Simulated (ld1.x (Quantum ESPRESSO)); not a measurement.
# Logarithmic derivatives: At (Z = 85), PAW

```json
{
 "Element": "At",
 "Generator": "ld1.x (Quantum ESPRESSO) 7.5",
 "Type": "PAW",
 "Functional": "LDA (PZ)",
 "Relativity": "scalar-relativistic",
 "Frozen core": "[Kr] 4d10 4f14 5s2",
 "Valence charge": "23",
 "Reference configuration": "5p6 5d10 6s2 6p5",
 "Partial waves": "6s (bound): rcut 1.70, rcutus 2.00 bohr; 6s channel at 0.95 Ry: rcut 1.70, rcutus 2.00 bohr; 5p (bound): rcut 1.20, rcutus 1.30 bohr; 6p (bound): rcut 1.20, rcutus 1.30 bohr; 5d (bound): rcut 1.55, rcutus 1.75 bohr; 5d channel at 0.15 Ry: rcut 1.55, rcutus 1.75 bohr",
 "Local potential": "all-electron potential smoothed inside 1.80 bohr (lloc = -1)",
 "Core correction": "Bessel-smoothed model core, default radius (core density twice the valence density)",
 "Augmentation charge": "PSQ, inside the norm-conserving radii"
}
```

The phase is arctan(r·u′/u) with u = r·R(r), unwrapped; energies in Ry, scanned from -11 to 5 Ry. A pole is an energy at which the radial function vanishes at the test radius. The pseudo phase is shifted by a multiple of π to meet the all-electron one at the reference energy, and phase errors are pseudo minus all-electron; the curves can meet again beyond the range given. Levels narrower than the energy grid can be missing from the lists of poles.

```csv
channel,radius (bohr),reference energy (Ry),"poles, all-electron","poles, pseudo",unbroken range about the reference energy with phases within 0.05 rad,phase error 1 Ry above the reference energy (rad)
s,2.20,-1.45,0.68,0.68,the whole range,+0.001
p,2.20,-0.50,"-8.56, 3.16","-8.56, 3.15",above -8.6,-0.001
d,2.20,-2.92,-2.70,-2.69,above -3.0,+0.001
```

Phases in the d channel:

```csv
E (Ry),all-electron,pseudo
-11.00,1.429,1.429
-10.76,1.427,1.427
-10.52,1.426,1.426
-10.28,1.424,1.424
-10.04,1.422,1.422
-9.80,1.420,1.420
-9.56,1.418,1.418
-9.32,1.416,1.415
-9.08,1.413,1.413
-8.84,1.411,1.411
-8.60,1.408,1.408
-8.36,1.406,1.405
-8.12,1.403,1.403
-7.88,1.400,1.400
-7.64,1.397,1.396
-7.40,1.393,1.393
-7.16,1.390,1.389
-6.92,1.386,1.385
-6.68,1.381,1.381
-6.44,1.377,1.377
-6.20,1.372,1.372
-5.96,1.366,1.366
-5.72,1.360,1.360
-5.48,1.353,1.353
-5.24,1.346,1.345
-5.00,1.336,1.336
-4.76,1.325,1.325
-4.52,1.312,1.312
-4.28,1.294,1.294
-4.04,1.270,1.270
-3.80,1.232,1.232
-3.56,1.161,1.162
-3.32,0.965,0.973
-3.08,-0.323,-0.253
-2.84,-1.443,-1.433
-2.60,-1.622,-1.619
-2.36,-1.692,-1.690
-2.12,-1.732,-1.732
-1.88,-1.762,-1.761
-1.64,-1.786,-1.786
-1.40,-1.808,-1.808
-1.16,-1.830,-1.829
-0.92,-1.852,-1.852
-0.68,-1.875,-1.875
-0.44,-1.901,-1.901
-0.20,-1.931,-1.931
0.04,-1.965,-1.965
0.28,-2.007,-2.007
0.52,-2.058,-2.058
0.76,-2.122,-2.123
1.00,-2.206,-2.208
1.24,-2.319,-2.323
1.48,-2.476,-2.485
1.72,-2.695,-2.712
1.96,-2.987,-3.018
2.20,-3.328,-3.371
2.44,-3.650,-3.698
2.68,-3.903,-3.949
2.92,-4.087,-4.128
3.16,-4.218,-4.256
3.40,-4.314,-4.349
3.64,-4.386,-4.419
3.88,-4.442,-4.474
4.12,-4.487,-4.519
4.36,-4.523,-4.555
4.60,-4.553,-4.586
4.84,-4.579,-4.613
```

Timing: the calculation behind this took 1.8 s of wall time on one thread (processor not recorded).
